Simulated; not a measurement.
Values are calculated unless marked as measured or tabulated.
Correlation energies from several functionals, in hartree. Species: Sr35+ [He] 2s1; Np13+ [Hg]; Xe3+ [Kr] 4d10 5s2 5p3. Level of theory: non-relativistic Kohn-Sham, r2SCAN, spin-polarised, spherical densities, point nucleus; meta-GGA in the generalised Kohn-Sham scheme (a radial shooting solver on a logarithmic mesh with Libxc functionals). Every spin shell is full or empty, so the densities are truly spherical. Functionals are evaluated on that one density, not self-consistently.

functional,Sr35+,Np13+,Xe3+
PW92,-0.34348,-9.0303,-5.0067
VWN5,-0.34425,-9.0655,-5.0289
PZ,-0.34389,-9.0443,-5.0035
Wigner,-0.11931,-4.3955,-2.6781
Chachiyo,-0.34056,-8.9469,-4.9418
PBE,-0.058891,-5.2417,-2.7878
PBEsol,-0.077947,-5.8615,-3.1533
AM05,-0.30082,-8.5355,-4.6732
OP (B88),-0.090515,-4.4955,-2.5470
revTPSS,-0.059219,-5.2743,-2.8195
SCAN,-0.062619,-5.2561,-2.7809
r2SCAN,-0.062761,-5.2704,-2.7981
B95,-0.12216,-6.6915,-3.4284

Timing: 3 timed runs behind this took 0.16 to 0.55 s of wall time each, on one thread (processor not recorded).
